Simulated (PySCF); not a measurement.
Someone meant to run PBE0/6-31G, IEF-PCM(water) in PySCF on C2H6Zn (SMILES C[CH2][ZnH]), singlet, at a GFN2-xTB geometry (such geometries of metal compounds can be far from the true shape).

PySCF was given this input:
```python
from pyscf import gto, scf, dft, solvent

mol = gto.Mole()
mol.atom = '''
    Zn   -0.069066    0.132493    0.831446
    H    -0.602186    1.136992    1.887826
    C     0.378257   -0.778689   -0.917558
    C    -0.062057    0.174069   -2.036546
    H    -0.139637   -1.727557   -1.061163
    H     1.435966   -0.999397   -1.060352
    H     0.483402    1.117650   -1.994031
    H    -1.128468    0.396708   -1.975354
    H     0.125712   -0.271470   -3.015694
'''
mol.basis = '6-31g'
mol.charge = 0
mol.spin = 0
mol.verbose = 3
mol.build()

mf = dft.RKS(mol)
mf.xc = 'pbe0'
mf = mf.PCM()
mf.with_solvent.method = 'IEF-PCM'
mf.with_solvent.eps = 'water'
mf.kernel()
```

It wrote (shortened):

```
WARN: PCM is an experimental feature. It is still in testing.
Features and APIs may be changed in the future.

Traceback (most recent call last):
  File "input.py", line 26, in <module>
  File "<string>", line 2, in kernel
  File "site-packages/pyscf/scf/hf.py", line 2099, in scf
  File "site-packages/pyscf/scf/hf.py", line 132, in kernel
  File "site-packages/pyscf/solvent/_attach_solvent.py", line 88, in get_veff
  File "site-packages/pyscf/solvent/ddcosmo.py", line 764, in kernel
  File "site-packages/pyscf/solvent/pcm.py", line 470, in _get_vind
  File "site-packages/pyscf/solvent/pcm.py", line 433, in build
TypeError: unsupported operand type(s) for -: 'str' and 'float'
```

Why isn't this the intended calculation, and what should change?

Eps was given the solvent's name. The run stops with an error: `TypeError: unsupported operand type(s) for -: 'str' and 'float'`. Mend: 78.3553.
```diff
 mf.with_solvent.method = 'IEF-PCM'
-mf.with_solvent.eps = 'water'
+mf.with_solvent.eps = 78.3553
 mf.kernel()
```
The mended run converges to -1858.49702 Eh.
